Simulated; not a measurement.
**Nudged elastic band run: H7PSn**

Input:

```yaml
crystal:
  periodic: [false, false, false]
  atoms:
    - { symbol: Sn, position_ang: [0.549537, -0.113644, -0.187948] }
    - { symbol: H, position_ang: [0.75664, -0.148847, 1.509889] }
    - { symbol: H, position_ang: [2.077315, 0.016497, -0.948146] }
    - { symbol: H, position_ang: [-0.415278, 1.23282, -0.616392] }
    - { symbol: H, position_ang: [-0.221737, -1.552975, -0.698685] }
    - { symbol: P, position_ang: [-3.64747, 0.004218, 1.772713] }
    - { symbol: H, position_ang: [-3.247214, -0.330072, 0.442005] }
    - { symbol: H, position_ang: [-3.086463, -1.18896, 2.325406] }
    - { symbol: H, position_ang: [-2.465831, 0.768864, 2.021358] }
basis:
  gaussian: { orbitals: def2-SVP }
hamiltonian:
  xc: pbe0
neb:
  order_check: false
  images: 6
  f_tol: 0.05
  max_iterations: 60
  climbing: false
  final_atoms:
    - { symbol: Sn, position_ang: [-0.52065238, -0.31218948, -0.75679364] }
    - { symbol: H, position_ang: [-0.19412119, 0.97857273, 3.93798387] }
    - { symbol: H, position_ang: [0.98009277, -0.30416966, 0.06992867] }
    - { symbol: H, position_ang: [-0.59910828, 1.03272417, -1.81576859] }
    - { symbol: H, position_ang: [-0.66351596, -1.76383614, -1.66057337] }
    - { symbol: P, position_ang: [-2.35554903, -0.074043, 0.96001366] }
    - { symbol: H, position_ang: [-3.38307713, -0.43097493, 0.03010175] }
    - { symbol: H, position_ang: [-2.19956217, -1.41874336, 1.42348239] }
    - { symbol: H, position_ang: [-0.76500763, 0.98056067, 3.43182526] }
  initial_path:
    images:
      - { positions_ang: [[0.549537, -0.113644, -0.187948], [0.75664, -0.148847, 1.509889], [2.077315, 0.016497, -0.948146], [-0.415278, 1.23282, -0.616392], [-0.221737, -1.552975, -0.698685], [-3.64747, 0.004218, 1.772713], [-3.247214, -0.330072, 0.442005], [-3.086463, -1.18896, 2.325406], [-2.465831, 0.768864, 2.021358]] }
      - { positions_ang: [[0.39174749, -0.082871, -0.13597101], [0.54282638, -0.10652254, 1.6739024], [1.95093439, 0.00776989, -0.84697639], [-0.53077524, 1.28507795, -0.60733366], [-0.39581422, -1.51608069, -0.66406795], [-3.35313005, 0.00497571, 1.51709174], [-3.28843291, -0.48642801, 0.33886586], [-2.96509377, -0.9682109, 2.29893403], [-2.05276307, 0.55019058, 2.04575498]] }
      - { positions_ang: [[0.23395798, -0.05209799, -0.08399402], [0.32901276, -0.06419807, 1.83791579], [1.82455377, -0.00095723, -0.74580678], [-0.64627248, 1.33733589, -0.59827531], [-0.56989145, -1.47918638, -0.62945089], [-3.0587901, 0.00573343, 1.26147047], [-3.32965182, -0.64278402, 0.23572671], [-2.84372453, -0.74746179, 2.27246206], [-1.63969513, 0.33151716, 2.07015196]] }
      - { positions_ang: [[0.07616847, -0.02132499, -0.03201703], [0.11519914, -0.02187361, 2.00192919], [1.69817316, -0.00968434, -0.64463717], [-0.76176973, 1.38959384, -0.58921697], [-0.74396867, -1.44229207, -0.59483384], [-2.76445014, 0.00649114, 1.00584921], [-3.37087073, -0.79914002, 0.13258757], [-2.7223553, -0.52671269, 2.2459901], [-1.2266272, 0.11284374, 2.09454894]] }
      - { positions_ang: [[-0.07671572, -0.04968863, -0.11328069], [-0.02062389, 0.13918636, 2.34879988], [1.54142713, -0.05549387, -0.49919793], [-0.7880312, 1.36100872, -0.76055648], [-0.80707995, -1.47241509, -0.73224647], [-2.57989001, -0.004689, 0.8897493], [-3.39027975, -0.81355473, 0.07374425], [-2.59565518, -0.55953888, 2.11714387], [-0.98365243, 0.14308612, 2.29604427]] }
      - { positions_ang: [[-0.22469461, -0.13718891, -0.32778501], [-0.07845632, 0.41898181, 2.87852788], [1.35431567, -0.1383858, -0.30948906], [-0.72505689, 1.25158053, -1.11229385], [-0.75922529, -1.56955544, -1.04168877], [-2.50510968, -0.027807, 0.91317075], [-3.38787888, -0.68602813, 0.05919675], [-2.46362418, -0.84594037, 1.88592337], [-0.91077083, 0.4222443, 2.67463793]] }
      - { positions_ang: [[-0.37267349, -0.22468919, -0.54228932], [-0.13628876, 0.69877727, 3.40825587], [1.16720422, -0.22127773, -0.11978019], [-0.66208259, 1.14215235, -1.46403122], [-0.71137063, -1.66669579, -1.35113107], [-2.43032935, -0.050925, 0.93659221], [-3.385478, -0.55850153, 0.04464925], [-2.33159318, -1.13234187, 1.65470288], [-0.83788923, 0.70140249, 3.0532316]] }
      - { positions_ang: [[-0.52065238, -0.31218948, -0.75679364], [-0.19412119, 0.97857273, 3.93798387], [0.98009277, -0.30416966, 0.06992867], [-0.59910828, 1.03272417, -1.81576859], [-0.66351596, -1.76383614, -1.66057337], [-2.35554903, -0.074043, 0.96001366], [-3.38307713, -0.43097493, 0.03010175], [-2.19956217, -1.41874336, 1.42348239], [-0.76500763, 0.98056067, 3.43182526]] }
```

Run as:

```bash
$ dft run input.yaml --threads 1 --pin off --max-ram 2048MiB --backend cpu --events-out ev --progress --plain --runs-dir out
```

Output, in part (warnings, iteration lines):

```
NEB end point (image 0): max|allowed force component| = 2.661e-2 eV/Å (the criterion of neb.relax_end_points is 1.000e-2)
NEB end point (image 7): max|allowed force component| = 2.752e-2 eV/Å (the criterion of neb.relax_end_points is 1.000e-2)
NEB iter   1: max|band force component| = 8.096e0 eV/Å  barrier→ = 4.4772 eV  barrier← = 4.5718 eV  Δτ_max = 0.2000 Å  (180 SCF iters)
NEB iter   2: max|band force component| = 3.936e0 eV/Å  barrier→ = 3.5463 eV  barrier← = 3.6409 eV  Δτ_max = 0.2000 Å  (155 SCF iters)
NEB iter   3: max|band force component| = 2.343e0 eV/Å  barrier→ = 2.9490 eV  barrier← = 3.0435 eV  Δτ_max = 0.2000 Å  (145 SCF iters)
NEB iter   4: max|band force component| = 1.533e0 eV/Å  barrier→ = 2.8343 eV  barrier← = 2.9288 eV  Δτ_max = 0.2000 Å  (141 SCF iters)
NEB iter   5: max|band force component| = 4.831e-1 eV/Å  barrier→ = 3.0363 eV  barrier← = 3.1308 eV  Δτ_max = 0.2000 Å  (137 SCF iters)
NEB iter   6: max|band force component| = 8.151e-1 eV/Å  barrier→ = 3.0852 eV  barrier← = 3.1797 eV  Δτ_max = 0.1005 Å  (137 SCF iters)
NEB iter   7: max|band force component| = 1.166e0 eV/Å  barrier→ = 2.8538 eV  barrier← = 2.9484 eV  Δτ_max = 0.0502 Å  (131 SCF iters)
NEB iter   8: max|band force component| = 7.477e-1 eV/Å  barrier→ = 2.7051 eV  barrier← = 2.7996 eV  Δτ_max = 0.0501 Å  (129 SCF iters)
NEB iter   9: max|band force component| = 4.029e-1 eV/Å  barrier→ = 2.5872 eV  barrier← = 2.6818 eV  Δτ_max = 0.1003 Å  (130 SCF iters)
NEB iter  10: max|band force component| = 3.409e-1 eV/Å  barrier→ = 2.5007 eV  barrier← = 2.5953 eV  Δτ_max = 0.0993 Å  (130 SCF iters)
NEB iter  11: max|band force component| = 6.706e-1 eV/Å  barrier→ = 2.4213 eV  barrier← = 2.5158 eV  Δτ_max = 0.0500 Å  (132 SCF iters)
NEB iter  12: max|band force component| = 4.328e-1 eV/Å  barrier→ = 2.3428 eV  barrier← = 2.4373 eV  Δτ_max = 0.1005 Å  (128 SCF iters)
NEB iter  13: max|band force component| = 1.882e-1 eV/Å  barrier→ = 2.1751 eV  barrier← = 2.2696 eV  Δτ_max = 0.1989 Å  (128 SCF iters)
NEB iter  14: max|band force component| = 3.659e-1 eV/Å  barrier→ = 2.1649 eV  barrier← = 2.2595 eV  Δτ_max = 0.1001 Å  (133 SCF iters)
NEB iter  15: max|band force component| = 3.842e-1 eV/Å  barrier→ = 2.1509 eV  barrier← = 2.2455 eV  Δτ_max = 0.0500 Å  (128 SCF iters)
NEB iter  16: max|band force component| = 2.983e-1 eV/Å  barrier→ = 2.0876 eV  barrier← = 2.1821 eV  Δτ_max = 0.0498 Å  (124 SCF iters)
NEB iter  17: max|band force component| = 1.385e-1 eV/Å  barrier→ = 2.0332 eV  barrier← = 2.1278 eV  Δτ_max = 0.0988 Å  (126 SCF iters)
NEB iter  18: max|band force component| = 1.836e-1 eV/Å  barrier→ = 1.9235 eV  barrier← = 2.0180 eV  Δτ_max = 0.0500 Å  (128 SCF iters)
NEB iter  19: max|band force component| = 1.679e-1 eV/Å  barrier→ = 1.8727 eV  barrier← = 1.9672 eV  Δτ_max = 0.0501 Å  (127 SCF iters)
NEB iter  20: max|band force component| = 1.800e-1 eV/Å  barrier→ = 1.8264 eV  barrier← = 1.9210 eV  Δτ_max = 0.0250 Å  (127 SCF iters)
NEB iter  21: max|band force component| = 1.612e-1 eV/Å  barrier→ = 1.8103 eV  barrier← = 1.9048 eV  Δτ_max = 0.0250 Å  (124 SCF iters)
NEB iter  22: max|band force component| = 1.189e-1 eV/Å  barrier→ = 1.8088 eV  barrier← = 1.9033 eV  Δτ_max = 0.0250 Å  (127 SCF iters)
NEB iter  23: max|band force component| = 1.230e-1 eV/Å  barrier→ = 1.8361 eV  barrier← = 1.9306 eV  Δτ_max = 0.0499 Å  (125 SCF iters)
NEB iter  24: max|band force component| = 1.200e-1 eV/Å  barrier→ = 1.8514 eV  barrier← = 1.9459 eV  Δτ_max = 0.0500 Å  (131 SCF iters)
NEB iter  25: max|band force component| = 1.619e-1 eV/Å  barrier→ = 1.8431 eV  barrier← = 1.9376 eV  Δτ_max = 0.0250 Å  (129 SCF iters)
NEB iter  26: max|band force component| = 1.792e-1 eV/Å  barrier→ = 1.8534 eV  barrier← = 1.9479 eV  Δτ_max = 0.0250 Å  (124 SCF iters)
NEB iter  27: max|band force component| = 1.967e-1 eV/Å  barrier→ = 1.8541 eV  barrier← = 1.9486 eV  Δτ_max = 0.0250 Å  (124 SCF iters)
NEB iter  28: max|band force component| = 2.134e-1 eV/Å  barrier→ = 1.8647 eV  barrier← = 1.9593 eV  Δτ_max = 0.0498 Å  (125 SCF iters)
NEB iter  29: max|band force component| = 2.384e-1 eV/Å  barrier→ = 1.8777 eV  barrier← = 1.9723 eV  Δτ_max = 0.1002 Å  (121 SCF iters)
NEB iter  30: max|band force component| = 2.685e-1 eV/Å  barrier→ = 1.9096 eV  barrier← = 2.0042 eV  Δτ_max = 0.1006 Å  (129 SCF iters)
NEB iter  31: max|band force component| = 2.776e-1 eV/Å  barrier→ = 1.8863 eV  barrier← = 1.9808 eV  Δτ_max = 0.1000 Å  (130 SCF iters)
NEB iter  32: max|band force component| = 2.429e-1 eV/Å  barrier→ = 1.8646 eV  barrier← = 1.9591 eV  Δτ_max = 0.1008 Å  (130 SCF iters)
NEB iter  33: max|band force component| = 2.429e-1 eV/Å  barrier→ = 1.7884 eV  barrier← = 1.8829 eV  Δτ_max = 0.1001 Å  (126 SCF iters)
NEB iter  34: max|band force component| = 2.354e-1 eV/Å  barrier→ = 1.7211 eV  barrier← = 1.8157 eV  Δτ_max = 0.1000 Å  (128 SCF iters)
NEB iter  35: max|band force component| = 2.738e-1 eV/Å  barrier→ = 1.5464 eV  barrier← = 1.6409 eV  Δτ_max = 0.1006 Å  (126 SCF iters)
NEB iter  36: max|band force component| = 2.139e-1 eV/Å  barrier→ = 1.4341 eV  barrier← = 1.5286 eV  Δτ_max = 0.2000 Å  (130 SCF iters)
NEB iter  37: max|band force component| = 1.720e-1 eV/Å  barrier→ = 1.1547 eV  barrier← = 1.2492 eV  Δτ_max = 0.1958 Å  (132 SCF iters)
NEB iter  38: max|band force component| = 2.701e-1 eV/Å  barrier→ = 0.9398 eV  barrier← = 1.0343 eV  Δτ_max = 0.1003 Å  (131 SCF iters)
NEB iter  39: max|band force component| = 2.607e-1 eV/Å  barrier→ = 0.8532 eV  barrier← = 0.9478 eV  Δτ_max = 0.1001 Å  (124 SCF iters)
NEB iter  40: max|band force component| = 2.152e-1 eV/Å  barrier→ = 0.8105 eV  barrier← = 0.9051 eV  Δτ_max = 0.1001 Å  (127 SCF iters)
NEB iter  41: max|band force component| = 1.344e-1 eV/Å  barrier→ = 0.7569 eV  barrier← = 0.8514 eV  Δτ_max = 0.1001 Å  (123 SCF iters)
NEB iter  42: max|band force component| = 1.064e-1 eV/Å  barrier→ = 0.7267 eV  barrier← = 0.8213 eV  Δτ_max = 0.1000 Å  (125 SCF iters)
NEB iter  43: max|band force component| = 1.195e-1 eV/Å  barrier→ = 0.6640 eV  barrier← = 0.7585 eV  Δτ_max = 0.0501 Å  (125 SCF iters)
NEB iter  44: max|band force component| = 1.053e-1 eV/Å  barrier→ = 0.6805 eV  barrier← = 0.7750 eV  Δτ_max = 0.0499 Å  (125 SCF iters)
NEB iter  45: max|band force component| = 9.622e-2 eV/Å  barrier→ = 0.6966 eV  barrier← = 0.7911 eV  Δτ_max = 0.0501 Å  (119 SCF iters)
NEB iter  46: max|band force component| = 1.444e-1 eV/Å  barrier→ = 0.7348 eV  barrier← = 0.8294 eV  Δτ_max = 0.0498 Å  (132 SCF iters)
NEB iter  47: max|band force component| = 1.828e-1 eV/Å  barrier→ = 0.7785 eV  barrier← = 0.8730 eV  Δτ_max = 0.0498 Å  (131 SCF iters)
NEB iter  48: max|band force component| = 2.053e-1 eV/Å  barrier→ = 0.8268 eV  barrier← = 0.9214 eV  Δτ_max = 0.0992 Å  (131 SCF iters)
NEB iter  49: max|band force component| = 2.400e-1 eV/Å  barrier→ = 0.8829 eV  barrier← = 0.9774 eV  Δτ_max = 0.1969 Å  (127 SCF iters)
NEB iter  50: max|band force component| = 3.108e-1 eV/Å  barrier→ = 0.8615 eV  barrier← = 0.9560 eV  Δτ_max = 0.1971 Å  (130 SCF iters)
NEB iter  51: max|band force component| = 4.411e-1 eV/Å  barrier→ = 0.7621 eV  barrier← = 0.8567 eV  Δτ_max = 0.1978 Å  (133 SCF iters)
NEB iter  52: max|band force component| = 4.273e-1 eV/Å  barrier→ = 0.5724 eV  barrier← = 0.6670 eV  Δτ_max = 0.1982 Å  (131 SCF iters)
NEB iter  53: max|band force component| = 3.459e-1 eV/Å  barrier→ = 0.4054 eV  barrier← = 0.4999 eV  Δτ_max = 0.1991 Å  (130 SCF iters)
NEB iter  54: max|band force component| = 2.129e-1 eV/Å  barrier→ = 0.2419 eV  barrier← = 0.3365 eV  Δτ_max = 0.1997 Å  (132 SCF iters)
NEB iter  55: max|band force component| = 1.727e-1 eV/Å  barrier→ = 0.1225 eV  barrier← = 0.2170 eV  Δτ_max = 0.1133 Å  (136 SCF iters)
NEB iter  56: max|band force component| = 1.525e-1 eV/Å  barrier→ = 0.0978 eV  barrier← = 0.1924 eV  Δτ_max = 0.1997 Å  (125 SCF iters)
NEB iter  57: max|band force component| = 1.436e-1 eV/Å  barrier→ = 0.0860 eV  barrier← = 0.1806 eV  Δτ_max = 0.2000 Å  (138 SCF iters)
NEB iter  58: max|band force component| = 1.217e-1 eV/Å  barrier→ = 0.0843 eV  barrier← = 0.1788 eV  Δτ_max = 0.1995 Å  (133 SCF iters)
NEB iter  59: max|band force component| = 1.268e-1 eV/Å  barrier→ = 0.0767 eV  barrier← = 0.1712 eV  Δτ_max = 0.2000 Å  (133 SCF iters)
NEB iter  60: max|band force component| = 8.019e-1 eV/Å  barrier→ = 0.2715 eV  barrier← = 0.3660 eV  Δτ_max = 0.1033 Å  (136 SCF iters)
Error: NEB band did not converge after 60 iterations: max|band force component| = 8.02e-1 eV/Å (threshold 5.0e-2); raise `neb.max_iterations` in a new run, which can start from the last band evaluated (`neb.initial_path`, with `crystal.atoms` and `neb.final_atoms` set to its first and last images), …
```

The run ended unconverged. The band didn't meet its force threshold, so its energies are provisional: the largest band force was still 0.80 eV/Å, and over the last iterations the top moved between 0.08 and 0.27 eV. Neighbouring images lie up to 3.6 Å apart, so the band is torn or far too coarse. The orbitals stay closed-shell, which can raise the energy where a bond breaks towards radicals; this wasn't checked here.

Final band (atoms are numbered from 1 in the order of the input):

| image | path coordinate (Å) | energy (eV) | Sn1–H2 (Å) | P6–H9 (Å) | Sn1–P6 (Å) |
| --- | --- | --- | --- | --- | --- |
| 0 | 0.00 | 0.000 | 1.71 | 1.43 | 4.63 |
| 1 | 3.62 | 0.014 | 1.71 | 1.43 | 4.60 |
| 2 | 7.24 | 0.023 | 1.71 | 1.43 | 4.62 |
| 3 | 10.85 | 0.271 | 2.82 | 2.53 | 2.60 |
| 4 | 14.38 | -0.020 | 3.86 | 4.11 | 2.52 |
| 5 | 17.90 | 0.086 | 4.00 | 3.95 | 2.53 |
| 6 | 21.40 | -0.030 | 3.78 | 4.26 | 2.53 |
| 7 | 24.90 | -0.095 | 4.88 | 3.12 | 2.52 |

The run took 19 min on 1 thread of Arm Neoverse V1 (shared host), peak memory 0.2 GiB.
